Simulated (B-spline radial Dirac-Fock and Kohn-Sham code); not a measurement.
# Sg²⁸⁺: scattering cross sections and density moments

System: the Sg²⁸⁺ ion, [Xe] 4f14 5d10 (predicted ground configuration).

Model: Dirac-Fock densities. Program: a radial finite-basis atomic code.

| Item | Value |
| --- | --- |
| Sum of ⟨r⟩ | 21.65 bohr |
| Sum of ⟨r²⟩ | 9.773 bohr² |
| Sum of ⟨1/r⟩ | 1008.1 per bohr |
| Langevin diamagnetic susceptibility | -7.74 × 10⁻⁶ cm³/mol |
| Lamb shielding (α²/3)Σ⟨1/r⟩ | 17890 ppm |

Coherent scattering is the Thomson cross section weighted by f₀², without anomalous dispersion; incoherent scattering is Klein-Nishina weighted by S. The Lamb formula is the non-relativistic shielding expression. Electron correlation is left out. A dash stands where the photon energy is too low for the impulse approximation behind that column.

| hν (keV) | coherent (b) | incoherent (b) | incoherent per electron (b) |
| --- | --- | --- | --- |
| 1 | 4023 | – | – |
| 2 | 3952 | – | – |
| 8.0478 | 2931 | 5.254 | 0.0674 |
| 10 | 2567 | 6.964 | 0.0893 |
| 17.4793 | 1586 | 12.82 | 0.164 |
| 20 | 1376 | 14.44 | 0.185 |
| 100 | 141.6 | 28.85 | 0.370 |
| 500 | 8.406 | 21.51 | 0.276 |

Incoherent scattering overtakes coherent scattering between 100 and 500 keV.

Values without a named source are computed, but for edge energies of neutral atoms, which are taken from tables.
